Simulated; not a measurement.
Reactions of `CBF`.

Calculated with an electronic-structure code (gas phase, PBE0-D4/def2-TZVP geometries, no zero-point term in ΔE). CCSD(T)/CBS is the MP2 limit (def2-TZVPP, def2-QZVPP) plus CCSD(T) − MP2 in def2-TZVPP, frozen cores. This one scheme is used for every species. Functionals use def2-TZVPP. B3LYP here is the variant with VWN-RPA as its local correlation; programs differ in this. def2 core potentials past Kr. For Sn outer-core shells are correlated without core-valence functions, which leaves a few kJ/mol of doubt a bond. Each species was taken in one conformer, which may not be the lowest.

```json
{"reaction": "`CBF` + `N[SiH](O)F` → `CBO[SiH](N)F` + H–F", "B3LYP-D4 (kcal/mol)": "3.2", "PBE-D4 (kcal/mol)": "3.5", "CCSD/CBS(def2) (kcal/mol)": "2.5", "HF/CBS(def2) (kcal/mol)": "4.9"}
{"reaction": "`CBF` + `O[SiH](F)S[SiH2]Cl` → `CO[SiH](F)S[SiH2]Cl` + `BF`", "B3LYP-D4 (kcal/mol)": "26.0", "PBE-D4 (kcal/mol)": "27.7", "CCSD/CBS(def2) (kcal/mol)": "27.2", "HF/CBS(def2) (kcal/mol)": "24.2"}
{"reaction": "`CBF` + `BNC` → `BN(C)BC` + H–F", "B3LYP-D4 (kcal/mol)": "15.2", "PBE-D4 (kcal/mol)": "14.6", "CCSD/CBS(def2) (kcal/mol)": "12.8", "HF/CBS(def2) (kcal/mol)": "18.3"}
{"reaction": "`CBF` + `O[SiH2]O` → `O[SiH2]OBF` + CH₄", "B3LYP-D4 (kcal/mol)": "-34.5", "PBE-D4 (kcal/mol)": "-31.9", "CCSD/CBS(def2) (kcal/mol)": "-33.4", "HF/CBS(def2) (kcal/mol)": "-36.4"}
{"reaction": "`CBF` + CH₃NH₂ → `NCBF` + CH₄", "B3LYP-D4 (kcal/mol)": "0.0", "PBE-D4 (kcal/mol)": "-0.2", "CCSD/CBS(def2) (kcal/mol)": "0.4", "HF/CBS(def2) (kcal/mol)": "1.3"}
{"reaction": "`CBF` + HCl → `CBCl` + H–F", "B3LYP-D4 (kcal/mol)": "12.8", "PBE-D4 (kcal/mol)": "10.8", "CCSD/CBS(def2) (kcal/mol)": "11.6", "HF/CBS(def2) (kcal/mol)": "15.5"}
{"reaction": "`CBF` + `C=C(N)[SiH3]` → `C=C([SiH3])NBF` + CH₄", "B3LYP-D4 (kcal/mol)": "-31.4", "PBE-D4 (kcal/mol)": "-30.2", "CCSD/CBS(def2) (kcal/mol)": "-30.8", "HF/CBS(def2) (kcal/mol)": "-30.0"}
{"reaction": "`CBF` + `BNC=C` → `BN(C)C=C` + `BF`", "B3LYP-D4 (kcal/mol)": "19.3", "PBE-D4 (kcal/mol)": "20.1", "CCSD/CBS(def2) (kcal/mol)": "19.1", "HF/CBS(def2) (kcal/mol)": "20.0"}
{"reaction": "`CBF` + `N[CH2][SnH3]` → `FBN[CH2][SnH3]` + CH₄", "B3LYP-D4 (kcal/mol)": "-34.0", "PBE-D4 (kcal/mol)": "-33.0", "CCSD/CBS(def2) (kcal/mol)": "-32.3", "HF/CBS(def2) (kcal/mol)": "-31.6"}
{"reaction": "`CBF` + `CCO` → `CBOCC` + H–F", "B3LYP-D4 (kcal/mol)": "-0.1", "PBE-D4 (kcal/mol)": "-0.5", "CCSD/CBS(def2) (kcal/mol)": "-0.8", "HF/CBS(def2) (kcal/mol)": "3.3"}
```

Q: Give the CCSD(T)/CBS values in the same order. (Best estimate.)

A: the program gave: 2.2, 27.2, 12.1, -33.3, 0.2, 10.9, -31.1, 18.5, -32.7, -1.5 kcal/mol.

Largest T1 diagnostic: 0.013, for `BF`.

Wall times of runs on species here (2 to 14 atoms): PBE0-D4/def2-TZVPP single point (24 runs), 0.15 to 8.5 s each on 2 to 4 threads, plus one NVIDIA H100 GPU for 3 of the runs; B3LYP-D4/def2-TZVPP single point (24 runs), 0.25 to 10 s each on 2 to 4 threads, plus one NVIDIA H100 GPU for 3 of the runs; CCSD(T)/def2-TZVPP single point (24 runs), 0.25 s to 17 min each on 2 to 4 threads, plus one NVIDIA H100 GPU for 4 of the runs; PBE0-D4/def2-TZVP vibrational analysis (19 runs), 1.2 s to 5 min each on 2 to 4 threads. They ran on various AMD EPYC, Arm Neoverse and Intel Xeon processors (where recorded). Some hosts and some GPUs were shared with other jobs. The program was a development build.
